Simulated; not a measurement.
Reactions of C5H8 (`C=CCC=C`).

Computed with an electronic-structure code on PBE0-D4/def2-TZVP structures; ΔE is electronic, products minus reactants. CCSD(T)/CBS adds triple-zeta CCSD(T) − MP2 to the extrapolated MP2 energy (def2 sets, frozen cores). This one scheme is used for every species. Functionals use def2-TZVPP. B3LYP here is the variant with VWN-RPA as its local correlation; programs differ in this. Triplets are unrestricted, without spin–orbit coupling. Elements past krypton have def2 core potentials. For In, Te outer-core shells are correlated without core-valence functions, which leaves a few kJ/mol of doubt a bond. One conformer a species, not always the lowest.

```json
{"reaction": "`C=CCC=C` + `[OH][InH2]` → `C=C[O][InH2]` + `C=CC`", "CCSD(T)/CBS(def2) (kJ/mol)": "20"}
{"reaction": "`C=CCC=C` + `[SiH3][TeH]` → `C=C[Te][SiH3]` + `C=CC`", "CCSD(T)/CBS(def2) (kJ/mol)": "?"}
{"reaction": "`C=CCC=C` + NH₃ → `C=CCN` + `C=C`", "CCSD(T)/CBS(def2) (kJ/mol)": "54"}
{"reaction": "`C=CCC=C` → `C=CC=C` + `[CH2]` (triplet)", "CCSD(T)/CBS(def2) (kJ/mol)": "420"}
{"reaction": "`C=CCC=C` + `C=S` → `C=CC=S` + `C=CC`", "CCSD(T)/CBS(def2) (kJ/mol)": "-42"}
{"reaction": "`C=CCC=C` → `CC1=CC1C`", "CCSD(T)/CBS(def2) (kJ/mol)": "107"}
{"reaction": "`C=CCC=C` + HCl → `C=CCl` + `C=CC`", "CCSD(T)/CBS(def2) (kJ/mol)": "?"}
{"reaction": "`C=CCC=C` + `BNB` → `BN(B)CC=C` + `C=C`", "CCSD(T)/CBS(def2) (kJ/mol)": "38"}
{"reaction": "`C=CCC=C` + `C=CN[SiH3]` → `C=CCN([SiH3])C=C` + `C=C`", "CCSD(T)/CBS(def2) (kJ/mol)": "32"}
{"reaction": "`C=CCC=C` → `C1C[C@H]2C[C@@H]12`", "CCSD(T)/CBS(def2) (kJ/mol)": "?"}
```

Question: Fill in the missing values. (Best estimate.)

Answer: The calculation gave: `C=CCC=C` + `[SiH3][TeH]` → `C=C[Te][SiH3]` + `C=CC`: 0.0 kJ/mol; `C=CCC=C` + HCl → `C=CCl` + `C=CC`: +25.6 kJ/mol; `C=CCC=C` → `C1C[C@H]2C[C@@H]12`: +46.8 kJ/mol.

Largest T1 diagnostic: 0.017, for `[OH][InH2]`.

Wall-clock times of runs on species here (2 to 18 atoms): PBE0-D4/def2-TZVPP single point (21 runs), 0.2 to 7.5 s each on 2 to 4 threads, plus one NVIDIA H100 GPU for one of the runs; PBE0-D4/def2-TZVP vibrational analysis (19 runs), 1.5 s to 3.9 min each on 2 to 4 threads, plus one NVIDIA H100 GPU for 2 of the runs. They ran on various AMD EPYC, Arm Neoverse and Intel Xeon processors (where recorded). Some hosts and some GPUs were shared, so the times are rough. The program was a development build.
